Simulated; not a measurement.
Reaction (formal exchange of groups at the Se–C bond): `O=C(O)[SeH]` + `C[SiH3]` → `[SiH3]C[SeH]` + `O=CO`

Computed with an electronic-structure code on PBE0-D4/def2-TZVP structures; ΔE is electronic, products minus reactants. CCSD(T)/CBS is the MP2 limit (def2-TZVPP, def2-QZVPP) plus CCSD(T) − MP2 in def2-TZVPP, frozen cores. This one scheme is used for every species. Functionals use def2-TZVPP. HSE06 is defined as in plane-wave codes. For Se outer-core shells are correlated without core-valence functions, which leaves a few kJ/mol of doubt a bond. Scalar relativity is left out up to krypton. Each species was taken in one conformer, which may not be the lowest.

`O=C(O)[SeH]`:

Cartesian coordinates in Å:
```
O 1.291 -0.373 0.117
C 0.163 0.010 0.156
O -0.406 0.620 1.203
Se -1.142 -0.133 -1.247
H 0.270 0.680 1.895
H -0.177 -0.804 -2.124
```

`C[SiH3]`:

```xyz
8

C     0.908   -0.165    0.350
Si   -0.813    0.147   -0.313
H     1.311   -1.101   -0.042
H     0.898   -0.230    1.440
H     1.586    0.643    0.064
H    -0.797    0.233   -1.799
H    -1.359    1.425    0.220
H    -1.735   -0.952    0.079
```

`[SiH3]C[SeH]`:

Z-matrix (Å, degrees):
```
Si
C 1 1.874
H 1 1.490 2 110.5
H 1 1.484 2 109.8 3 120.7
H 1 1.487 2 109.2 3 -119.4
Se 2 1.957 1 111.3 3 177.7
H 2 1.090 1 112.8 3 54.0
H 2 1.092 1 110.1 3 -66.6
H 6 1.470 2 95.5 1 -48.6
```

`O=CO`:

```xyz
5

O     0.199    1.141    0.666
C     0.251   -0.005    0.334
O    -0.392   -0.533   -0.711
H     0.834   -0.785    0.844
H    -0.892    0.183   -1.132
```

| level | ΔE (eV) |
| --- | --- |
| HSE06-D4 | 0.32 |
| CCSD/def2-SVP | 0.26 |
| MP2/def2-QZVPP | 0.25 |
| CCSD/CBS(def2) | 0.22 |

(1) What does CCSD(T)/CBS give? (Estimate.)

Largest T1 diagnostic among the species: 0.016.

Results:

(1) Computed: +0.24 eV. The listed levels differ from it by 0.08, 0.02, 0.01, -0.02 eV.

In def2-TZVPP, CCSD(T) changes the Hartree–Fock value by +0.04 eV (the triples alone add +0.02 eV) and MP2 changes it by +0.05 eV. Leaving LDA and LC-ωPBE aside and taking each functional with its dispersion term where it has one, the values, not all of them listed here, spread over 0.15 eV, from BHLYP-D4 to r2SCAN-D4.

CCSD(T)/CBS has its own doubt, a few kJ/mol and more with outer-core shells, so smaller differences from it don't rank the levels.

Wall-clock times of runs on species here (5 to 9 atoms): LC-wPBE/def2-TZVPP single point (4 runs), 0.75 to 3.6 s each on 2 to 4 threads; PBE0-D4/def2-TZVPP single point (4 runs), 0.7 to 3.9 s each on 2 to 4 threads; r2SCAN-D4/def2-TZVPP single point (4 runs), 1.4 to 7 s each on 2 to 4 threads; PBE0-D4/def2-TZVP relaxation (4 runs), 2.9 to 37 s each on 2 to 4 threads; CCSD(T)/def2-TZVPP single point (4 runs), 3.9 s to 1.7 min each on 2 to 4 threads; CCSD(T)/def2-QZVPP single point, 8 min on 2 threads. They ran on various AMD EPYC, Arm Neoverse and Intel Xeon processors. The hosts were shared with other jobs. The program was a development build.
